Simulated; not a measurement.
Polarisability of neutral radon, [Rn], at imaginary frequency. All-electron calculation, scalar-relativistic Kohn-Sham, LDA (Slater exchange, Perdew-Wang correlation), spin-polarised, spherical densities, finite nucleus; Fermi nuclear charge, rms radius 5.6915 fm. Program: a radial shooting solver on a logarithmic mesh with Libxc functionals. Response by self-consistent Sternheimer equations with the Hartree and adiabatic LDA kernel, the relativistic mass of each level held fixed and spin-orbit coupling left out.

| w (hartree) | alpha1(iw) (bohr^3) | alpha2(iw) (bohr^5) |
|---|---|---|
| 0.00266 | 35.63 | 305.3 |
| 0.0143 | 35.59 | 305.0 |
| 0.0360 | 35.34 | 303.3 |
| 0.0697 | 34.56 | 298.0 |
| 0.118 | 32.78 | 285.5 |
| 0.186 | 29.52 | 261.5 |
| 0.280 | 24.73 | 224.0 |
| 0.413 | 18.98 | 175.5 |
| 0.605 | 13.27 | 123.9 |
| 0.892 | 8.494 | 77.99 |
| 1.35 | 5.020 | 43.33 |
| 2.12 | 2.739 | 20.90 |
| 3.59 | 1.310 | 8.440 |
| 6.94 | 0.4800 | 2.579 |
| 17.5 | 0.1101 | 0.4490 |

Static values: alpha1 = 35.63 bohr^3 (5.280 angstrom^3; uncoupled 60.15), alpha2 = 305.3 bohr^5, alpha3 = 5701 bohr^7. C6 = 440.4, C8 = 19500, triple-dipole C9 = 11080 atomic units. One-pole (London) frequency 4 C6 / (3 alpha1^2) = 0.462 hartree, against 0.290 for minus the highest occupied eigenvalue. Recommended static value: 35 bohr^3 (Schwerdtfeger and Nagle, 2023 table).

Timing: the run behind this took 4 s on one thread (processor not recorded).
